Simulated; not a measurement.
Results of a calculation; reference values are marked as such.
Neutral dubnium, configuration [Rn] 5f14 6d3 7s2. Code: a radial shooting solver on a logarithmic mesh with Libxc functionals. Model: Dirac Kohn-Sham, PBE, spin-unpolarised, spherical densities, point nucleus; open shells fill j = l - 1/2 first.

Unscreened Slater integrals over Kohn-Sham orbitals (hartree). Large and small components are both included. Empty in this configuration: 6d5/2.

| integral | value |
|---|---|
| F0(6d3/2,6d3/2) | 0.37093 |
| F2(6d3/2,6d3/2) | 0.18608 |
| F0(6d3/2,7s1/2) | 0.31544 |
| G2(6d3/2,7s1/2) | 0.12234 |
| F0(6d3/2,5f7/2) | 0.48279 |
| F2(6d3/2,5f7/2) | 0.13356 |
| G3(6d3/2,5f7/2) | 0.047948 |
| G5(6d3/2,5f7/2) | 0.036596 |
| F0(6d3/2,5f5/2) | 0.48430 |
| F2(6d3/2,5f5/2) | 0.12970 |
| G1(6d3/2,5f5/2) | 0.055722 |
| G3(6d3/2,5f5/2) | 0.044214 |
| F0(6d3/2,6d5/2) | 0.34980 |
| F2(6d3/2,6d5/2) | 0.17311 |
| G2(6d3/2,6d5/2) | 0.17223 |
| G4(6d3/2,6d5/2) | 0.11112 |
| F0(7s1/2,7s1/2) | 0.28629 |
| F0(7s1/2,5f7/2) | 0.36766 |
| G3(7s1/2,5f7/2) | 0.015574 |
| F0(7s1/2,5f5/2) | 0.36838 |
| G3(7s1/2,5f5/2) | 0.014739 |
| F0(7s1/2,6d5/2) | 0.30297 |
| G2(7s1/2,6d5/2) | 0.12918 |
| F0(5f7/2,5f7/2) | 0.99151 |
| F2(5f7/2,5f7/2) | 0.49518 |
| F4(5f7/2,5f7/2) | 0.32546 |
| F6(5f7/2,5f7/2) | 0.23993 |
| F0(5f7/2,5f5/2) | 1.0058 |
| F2(5f7/2,5f5/2) | 0.50254 |
| F4(5f7/2,5f5/2) | 0.33049 |
| G2(5f7/2,5f5/2) | 0.50141 |
| G4(5f7/2,5f5/2) | 0.32988 |
| G6(5f7/2,5f5/2) | 0.24331 |
| F0(5f7/2,6d5/2) | 0.43955 |
| F2(5f7/2,6d5/2) | 0.10968 |
| F4(5f7/2,6d5/2) | 0.052015 |
| G1(5f7/2,6d5/2) | 0.045342 |
| G3(5f7/2,6d5/2) | 0.035985 |
| G5(5f7/2,6d5/2) | 0.027650 |
| F0(5f5/2,5f5/2) | 1.0207 |
| F2(5f5/2,5f5/2) | 0.51070 |
| F4(5f5/2,5f5/2) | 0.33620 |
| F0(5f5/2,6d5/2) | 0.44070 |
| F2(5f5/2,6d5/2) | 0.10625 |
| F4(5f5/2,6d5/2) | 0.049525 |
| G1(5f5/2,6d5/2) | 0.040574 |
| G3(5f5/2,6d5/2) | 0.033023 |
| G5(5f5/2,6d5/2) | 0.025590 |
| F0(6d5/2,6d5/2) | 0.33164 |
| F2(6d5/2,6d5/2) | 0.16373 |
| F4(6d5/2,6d5/2) | 0.10517 |

Run time: the run behind this took 0.3 s of wall time on one thread (processor not recorded).
